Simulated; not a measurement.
Neutral fermium inside a hard spherical wall (all orbitals vanish at R), configuration held at [Rn] 5f12 7s2 and not refilled when levels cross. Calculated with a radial shooting solver on a logarithmic mesh with Libxc functionals: scalar-relativistic Kohn-Sham, PBEsol, spin-polarised, spherical densities, point nucleus; open shells are filled with parallel spins first (spin-orbit coupling, left out, can overturn this in heavy ions). Eigenvalues in eV for spin up, with the zero of energy where the potential of the charges vanishes at infinity; a dash marks a level that is unbound or too diffuse for the functional's potential to be trusted. A positive occupied level is held by the wall or, in an anion where self-interaction has pushed it up, behind a barrier. The pressure on the wall is -dE/dV.

R (bohr)  E (hartree)  kinetic (hartree)    e(6s)    e(6p)   e(5f)   e(7s)  e(7p, empty)  e(6d, empty)  pressure (GPa)
free      -34725.6031          42674.349  -60.645  -25.297  -5.521  -4.115             -        -0.568               0
15        -34725.6031          42674.349  -60.644  -25.296  -5.520  -4.114        -0.774        -0.560        < 0.0001
12        -34725.6029          42674.352  -60.626  -25.279  -5.503  -4.101        -0.667        -0.523         0.00326
8         -34725.5917          42674.443  -60.168  -24.827  -5.052  -3.683         0.515         0.036           0.411
6         -34725.5205          42674.845  -58.832  -23.538  -3.734  -2.016         3.969         1.650            5.41
5         -34725.3692          42675.562  -57.214  -22.027  -2.110   0.730         9.041         3.787            23.8
2.5       -34717.3817          42709.311  -29.714    7.309  28.632  79.775        118.62        48.037            6060

Cost: 7 timed runs behind this needed 0.34 to 0.48 s of wall time each (median 0.42 s), on one thread of AMD EPYC 7R43. The hosts were shared with other jobs, which can slow a run.
